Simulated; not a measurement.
All-electron atom: U30+ in [Kr] 4d10 4f14 5s2.

All-electron calculation, scalar-relativistic Kohn-Sham, PBEsol, spin-polarised, spherical densities, finite nucleus; Fermi nuclear charge, rms radius 5.8571 fm. Program: a radial shooting solver on a logarithmic mesh with Libxc functionals.

Energy parts (eV):
| part | energy |
|---|---|
| total | -749849.82 |
| kinetic | 882177.58 |
| electron-nucleus | -1843967.09 |
| Hartree | 223696.85 |
| exchange-correlation | -11757.16 |

Orbitals (lengths in bohr, moments of r in powers of bohr; <r^-3> diverges for s and p1/2):
orbital  occ.  eigenvalue (eV)  <r^-3>      <r^2>
1s          2        -116756.8       -  0.0002621
2s          2        -22531.29       -   0.003912
2p          6        -18882.79   47520   0.003494
3s          2        -6308.898       -    0.02500
3p          6        -5294.404   11560    0.02676
3d         10        -4413.423    1288    0.02225
4s          2        -2203.773       -     0.1139
4p          6        -1868.468    3110     0.1317
4d         10        -1531.446   319.7     0.1412
4f         14        -1176.267   73.29     0.1344
5s          2        -1044.473       -     0.4173
5p          0        -921.5171   998.4     0.4891
6s          0        -618.4324       -      1.134

The highest occupied level is 5s at -1044.5 eV. For comparison, the ionisation energy in NIST's Atomic Spectra Database is 1070 eV (theoretical). In exact Kohn-Sham theory the highest level is minus the ionisation energy; the functional's error, spin-orbit coupling or QED terms that a run lacks, the filling of open shells and the uncertainty of a tabulated value can all part the two. The electron density at the nucleus is 6.76e+06 e/bohr^3 (large components only). The density falls to 0.001 e/bohr^3 at r = 1.31 bohr.

Beside tabulated values, note that scalar-relativistic runs lack spin-orbit coupling.

Cost: the calculation behind this took 0.24 s of wall time on one thread (processor not recorded).
